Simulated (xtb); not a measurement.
H$_{8}$Ga$_{2}$N$_{2}$, singlet, geometry from GFN2-xTB (such geometries of metal compounds can be far from the true shape), atoms displaced at random by about 0.02 Å a coordinate; xtb with GFN1-xTB.

Input for xtb:
```
$ xtb mol.xyz --gfn 1 --opt --input xcontrol --json

# file mol.xyz
12

Ga     1.43713052    -0.06654155    -0.01783735
Ga    -1.42382013     0.05798643    -0.00939234
N      0.07204524     1.42847018     0.00738711
H      0.07319986     2.04270979    -0.79666916
H      0.06199523     2.05408512     0.81739704
H      2.18754147    -0.00690848     1.31371828
H      2.16107219    -0.05245914    -1.36966168
N     -0.02533548    -1.42651144     0.02563208
H     -0.09389956    -2.04930463    -0.79006138
H     -0.07434492    -2.01601254     0.90759552
H     -2.19708032     0.07456648     1.37509923
H     -2.15833836     0.06345599    -1.30530797

# file xcontrol
$opt
  engine=inertial
$end
```

What the program printed (banner, timings and long lists left out):

```
   ID    Z sym.   atoms
    1   31 Ga     1, 2
    2    7 N      3, 8
    3    1 H      4-7, 9-12

           -------------------------------------------------
          |                Calculation Setup                |
           -------------------------------------------------

           -------------------------------------------------
          |                 G F N 1 - x T B                 |
           -------------------------------------------------

          ...................................................
          :                      SETUP                      :
          :.................................................:
          :  # basis functions                  44          :
          :  # atomic orbitals                  42          :
          :  # shells                           26          :
          :  # electrons                        24          :
          :  # halogen bonds                     0          :
          :  max. iterations                   250          :
          :  Hamiltonian                  GFN1-xTB          :
          :  restarted?                      false          :
          :  GBSA solvation                  false          :
          :  PC potential                    false          :
          :  electronic temp.          300.0000000     K    :
          :  accuracy                    1.0000000          :
          :  -> integral cutoff          0.2500000E+02      :
          :  -> integral neglect         0.1000000E-07      :
          :  -> SCF convergence          0.1000000E-05 Eh   :
          :  -> wf. convergence          0.2000000E-04 e    :
          :  Broyden damping             0.4000000          :
          :  net charge                          0          :
          :  unpaired electrons                  0          :
          ...................................................

 iter      E             dE          RMSdq      gap      omega  full diag
   1    -13.4704006 -0.134704E+02  0.536E+00    6.19       0.0  T
   2    -13.5103844 -0.399838E-01  0.329E+00    6.76       1.0  T
   3    -13.5111661 -0.781656E-03  0.782E-01    6.66       1.0  T
   4    -13.5114658 -0.299665E-03  0.102E-01    6.69       1.0  T
   5    -13.5115060 -0.402068E-04  0.721E-03    6.69       4.0  T
   6    -13.5115061 -0.156779E-06  0.218E-03    6.69      13.3  T
   7    -13.5115061 -0.959316E-08  0.639E-04    6.69      45.2  T
   8    -13.5115061 -0.155339E-09  0.140E-04    6.69     206.9  T
   9    -13.5115061 -0.133994E-09  0.122E-05    6.69    2357.1  T

   *** convergence criteria satisfied after 9 iterations ***

         :::::::::::::::::::::::::::::::::::::::::::::::::::::
         ::                     SUMMARY                     ::
         :::::::::::::::::::::::::::::::::::::::::::::::::::::
         :: total energy             -13.415452053606 Eh    ::
         :: gradient norm              0.059928908383 Eh/a0 ::
         :: HOMO-LUMO gap              6.692089950504 eV    ::
         ::.................................................::
         :: SCC energy               -13.511506124179 Eh    ::
         :: -> electrostatic           0.045603178803 Eh    ::
         :: repulsion energy           0.100016252634 Eh    ::
         :: dispersion energy         -0.003962182061 Eh    ::
         :: halogen bond corr.         0.000000000000 Eh    ::
         :: add. restraining           0.000000000000 Eh    ::
         :: total charge              -0.000000000000 e     ::
         :::::::::::::::::::::::::::::::::::::::::::::::::::::

      -----------------------------------------------------------
     |              Fast Inertial Relaxation Engine              |
      -----------------------------------------------------------

          ...................................................
          :                      SETUP                      :
          :.................................................:
[...]
 * total energy  :   -13.4207009 Eh     change    :  -0.6186191E-05 Eh
 * total energy  :   -13.4207075 Eh     change    :  -0.6672874E-05 Eh
 * total energy  :   -13.4207143 Eh     change    :  -0.6808835E-05 Eh
 * total energy  :   -13.4207214 Eh     change    :  -0.7086133E-05 Eh
 * total energy  :   -13.4207293 Eh     change    :  -0.7857047E-05 Eh
 * total energy  :   -13.4207377 Eh     change    :  -0.8455635E-05 Eh
 * total energy  :   -13.4207460 Eh     change    :  -0.8252261E-05 Eh
 * total energy  :   -13.4207539 Eh     change    :  -0.7858996E-05 Eh
 * total energy  :   -13.4207613 Eh     change    :  -0.7421855E-05 Eh
 * total energy  :   -13.4207677 Eh     change    :  -0.6414161E-05 Eh
 * total energy  :   -13.4207728 Eh     change    :  -0.5061331E-05 Eh
 * total energy  :   -13.4207762 Eh     change    :  -0.3436745E-05 Eh
   *** GEOMETRY OPTIMIZATION CONVERGED AFTER 63 CYCLES ***
         :: total energy             -13.420776191157 Eh    ::
[...]
         7        2.0000           -0.4670267             -12.7084
         8        2.0000           -0.4425574             -12.0426
         9        2.0000           -0.4378595             -11.9148
        10        2.0000           -0.4328137             -11.7775
        11        2.0000           -0.4181927             -11.3796
        12        2.0000           -0.3982986             -10.8383 (HOMO)
        13                         -0.1555498              -4.2327 (LUMO)
        14                         -0.1432797              -3.8988
        15                         -0.1249915              -3.4012
        16                         -0.1208055              -3.2873
        17                         -0.1149422              -3.1277
        18                         -0.1141743              -3.1068
        19                         -0.0835542              -2.2736
        20                         -0.0535214              -1.4564
        21                         -0.0516698              -1.4060
        22                         -0.0342360              -0.9316
        23                         -0.0268970              -0.7319
       ...                                ...                  ...
        42                          1.0736637              29.2159
      -------------------------------------------------------------
                  HL-Gap            0.2427488 Eh            6.6055 eV
             Fermi-level           -0.2769242 Eh           -7.5355 eV

  Mulliken/CM5 charges         n(s)   n(p)   n(d)
     1Ga    0.38827  0.34261   1.162  1.315  0.134
     2Ga    0.38839  0.34274   1.162  1.316  0.134
     3N    -0.52331 -0.97720   1.467  4.056  0.000
     4H     0.19394  0.38368   0.806  0.000  0.000
     5H     0.19388  0.38363   0.806  0.000  0.000
     6H    -0.12646 -0.06652   1.126  0.000  0.000
     7H    -0.12638 -0.06636   1.126  0.000  0.000
     8N    -0.52346 -0.97718   1.467  4.056  0.000
     9H     0.19386  0.38355   0.806  0.000  0.000
    10H     0.19378  0.38340   0.806  0.000  0.000
    11H    -0.12638 -0.06631   1.126  0.000  0.000
    12H    -0.12613 -0.06604   1.126  0.000  0.000

Wiberg/Mayer (AO) data.
largest (>0.10) Wiberg bond orders for each atom

 ---------------------------------------------------------------------------
     #   Z sym  total        # sym  WBO       # sym  WBO       # sym  WBO
 ---------------------------------------------------------------------------
     1  31 Ga   3.136 --     6 H    0.868     7 H    0.867     3 N    0.598
                             8 N    0.597     2 Ga   0.145
     2  31 Ga   3.136 --    11 H    0.868    12 H    0.868     8 N    0.598
                             3 N    0.597     1 Ga   0.145
     3   7 N    3.229 --     5 H    0.938     4 H    0.938     1 Ga   0.598
                             2 Ga   0.597
     4   1 H    0.966 --     3 N    0.938
     5   1 H    0.966 --     3 N    0.938
     6   1 H    0.987 --     1 Ga   0.868
     7   1 H    0.987 --     1 Ga   0.867
     8   7 N    3.228 --     9 H    0.938    10 H    0.938     2 Ga   0.598
                             1 Ga   0.597
     9   1 H    0.966 --     8 N    0.938
    10   1 H    0.966 --     8 N    0.938
    11   1 H    0.987 --     2 Ga   0.868
    12   1 H    0.987 --     2 Ga   0.868
 ---------------------------------------------------------------------------

Topologies differ in total number of bonds
Writing topology from bond orders to xtbtopo.mol

 dipole moment from electron density (au)
     X       Y       Z
   0.0023   0.0043   0.0292  total (Debye):    0.075

optimized geometry written to: xtbopt.xyz

           -------------------------------------------------
          | TOTAL ENERGY              -13.420776191157 Eh   |
          | GRADIENT NORM               0.000746905428 Eh/α |
          | HOMO-LUMO GAP               6.605532081555 eV   |
           -------------------------------------------------

normal termination of xtb
```
